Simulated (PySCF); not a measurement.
Level of theory: PBE-D3(BJ)/def2-TZVP // r2SCAN-D4/def2-TZVP in PySCF. Gas-phase values, no solvent. One relaxed conformer stands for a flexible species; it need not be the lowest. Excitations are Tamm–Dancoff values on a coarser integration grid. The basis has no diffuse functions, so Rydberg states are missing or too high.

Reference species (SMILES): `C(#N)NC` (neutral, multiplicity 1).

```json
{
 "S1 oscillator strength": "0.002",
 "T1 excitation (TDA)": "5.39 eV"
}
```

Changed species: `[H]/N=C/N=C` (C–N–C–N torsion 52°).

What does the change do to the S1 oscillator strength and T1 excitation (TDA)?

the S1 oscillator strength stays essentially unchanged; the T1 excitation (TDA) decreases by 1.77 eV, to 3.62 eV.
